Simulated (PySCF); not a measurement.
**A survey of ³³S NMR shifts**

Non-relativistic Hamiltonian, one computed conformer, in vacuum, averaged over atoms made equivalent by symmetry, fast rotation or ring inversion. Shielding tensors at PBE0/pcSseg-1 (GIAO); GFN2-xTB structure; PySCF 2.14.

Shieldings were converted by a linear fit to measured shifts: ³³S: δ = 158.28 − 0.937σ (rms 33.3 ppm, 20 shifts vs sulfate, solution or neat liquid). A few per cent of atoms miss by over 2 rms, more outside the fitted compound classes.

Task: Give the ³³S shifts of `CSc1ncc(C)nn1`, `C=NC1=CCS(=O)(=O)CC1`, `C/C=N/c1sncc1N`.

Result: 
| compound | environment | δ (ppm) |
| --- | --- | --- |
| CSc1ncc(C)nn1 | sulfide sulfur | -274 |
| C=NC1=CCS(=O)(=O)CC1 | sulfone sulfur | -8 |
| C/C=N/c1sncc1N | aromatic ring sulfur | -4 |

Task: Order these by ³³S shift, lowest first.
A. C=Cn1ncc(SC)n1
B. Cc1csc(C(=O)Cl)c1
C. C=NC1=C(C)CS(=O)(=O)C1
D. CSc1cnc(C)nn1

Result: A (-340 ppm, sulfide sulfur), D (-299 ppm, sulfide sulfur), B (-81 ppm, aromatic ring sulfur), C (3 ppm, sulfone sulfur).

Run times: 7 timed runs behind this (PBE0/pcSseg-1 NMR shielding; inputs of 14 to 19 atoms) needed 33 s to 2 min of wall time each (median 51 s), on one thread of various AMD EPYC and Intel Xeon processors (where recorded). Some hosts were shared with other jobs.
